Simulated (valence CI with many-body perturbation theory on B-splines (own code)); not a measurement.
The numbers below are computed, except where a source is named.
Ladder of approximations for Bh⁶⁸⁺

Method: relativistic CI+MBPT: three valence electrons over a frozen Dirac-Fock core [Kr], a basis of 9 s, 9 p, 10 d, 8 f, 5 g, 3 h, 1 i functions for each j, with the one-electron correlation potential Σ1 (screened to all orders), the two-electron term Σ2, the three-electron term Σ3, Breit, model QED; selected single and double excitations, second order for the rest (own B-spline code, finite nucleus).

No measured spectrum was set against this ion. As an estimate, large intervals hold to a few tenths of a per cent, small ones and those within an open d or f shell to about a per cent. The list stops below the first excitations out of the core. Only levels of the ground parity were solved; by the run's estimate the other parity begins above the list, which can be wrong where configurations are misplaced.

Each rung adds one term. CI alone is the Dirac-Coulomb CI over the frozen core; QED comes last and gives the full result, which names the levels. Energies are above (4d3/2^3) J=3/2 on the same rung, in cm⁻¹.

Levels are named by their leading jj configuration (3d3/2^4 stands for four electrons in 3d with j = 3/2), which in mixed levels can hold well under half, so a name can repeat and another be missing. Letters in brackets count levels of one name in rising energy.

| Level | CI alone |
| --- | --- |
| (4d3/2^2 4d5/2) J=5/2 [a] | 990719 |
| (4d3/2^2 4d5/2) J=3/2 | 1018010 |
| (4d3/2^2 4d5/2) J=9/2 | 1052320 |
| (4d3/2^2 4d5/2) J=7/2 | 1054370 |
| (4d3/2^2 4d5/2) J=1/2 | 1049370 |
| (4d3/2^2 4d5/2) J=5/2 [b] | 1182310 |

**Question.** What do these energies become with core correlation, Breit and QED?

**Answer.** (4d3/2^2 4d5/2) J=5/2 [a] 980814 (-9905); (4d3/2^2 4d5/2) J=3/2 1008770 (-9249); (4d3/2^2 4d5/2) J=9/2 1034740 (-17581); (4d3/2^2 4d5/2) J=7/2 1038860 (-15515); (4d3/2^2 4d5/2) J=1/2 1039070 (-10300); (4d3/2^2 4d5/2) J=5/2 [b] 1169240 (-13068).

**Question.** How does the ionisation energy move along the ladder, and which term matters most?

**Answer.** CI alone 4980.1, + Σ1 4983.4, + Σ2 4985.6, + Σ3 4985.6, + Breit 4980.0, + QED 4980.3 eV. The largest step is Breit, -5.5 eV. NIST lists 4980 ± 50 eV (theoretical).

Timing: the calculation behind this needed 45 s of wall time on one thread of Arm Neoverse V2. The host was shared, so the time is rough.
